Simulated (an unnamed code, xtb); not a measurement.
## C6H5BS: 6 structures ranked

6 gas-phase structures of C6H5BS, from a drawn sample of its isomers (lower ones may exist). Each was relaxed with GFN2-xTB:

A. `C#CC1=CB(S)C=C1`, a singlet
B. `C#CC1=C(S)BC=C1`, a singlet
C. `C#CC1=CC=CB1S`, a singlet
D. `C#CC1=CC=C(S)B1`, a singlet
E. `C#CB1C=CC=C1S`, a singlet
F. `C#CC1=CBC(S)=C1`, a singlet

Problem. Which do you expect lowest at r2SCAN-D4/def2-SVP, and how would the others follow?

Solution. Calculated order at r2SCAN-D4/def2-SVP: C (0.0), A (0.9), E (20.0), B (32.5), F (33.8), D (34.1) kcal/mol. Less than 1 kcal/mol parts C and A; F and D, so the order within those pairs means little.

Energies above the lowest of each column, in kcal/mol; the last columns are at PBE0-D3(BJ)/def2-SVP geometries and were run for some of them only (a dash: not run or not comparable):

| structure | GFN2-xTB | HF/STO-3G | r2SCAN-D4/def2-SVP | PBE0-D3(BJ)/def2-SVP | CCSD(T)/def2-SVP + ΔMP2/def2-TZVPP |
| --- | --- | --- | --- | --- | --- |
| C | 0.2 | 0.0 | 0.0 | 0.0 | 0.0 |
| A | 0.0 | 0.3 | 0.9 | 1.0 | 0.5 |
| E | 20.1 | 17.0 | 20.0 | 20.7 | 18.0 |
| B | 16.5 | 29.0 | 32.5 | – | – |
| F | 16.1 | 30.4 | 33.8 | – | – |
| D | 17.1 | 29.4 | 34.1 | – | – |

Every level run on C puts it lowest or level with the lowest. Flexible structures stand in one conformer each, not always the lowest. Frequencies (GFN2-xTB) were run for A, C, E alone. The ΔMP2 step shifts differences by up to 3.6 kcal/mol, which makes them less sure. ΔMP2 is the change of the MP2 energy from the smaller to the larger basis.

Over these structures GFN2-xTB departs from r2SCAN-D4/def2-SVP by 8.4 kcal/mol on average once a common shift is removed. The r2SCAN-D4/def2-SVP energy: about 6.9 s on a shared host (unnamed code).

Hardware used for the timed runs behind this: 2 threads of AMD EPYC (Zen 3). The machines were shared, and the unnamed code was a development build.
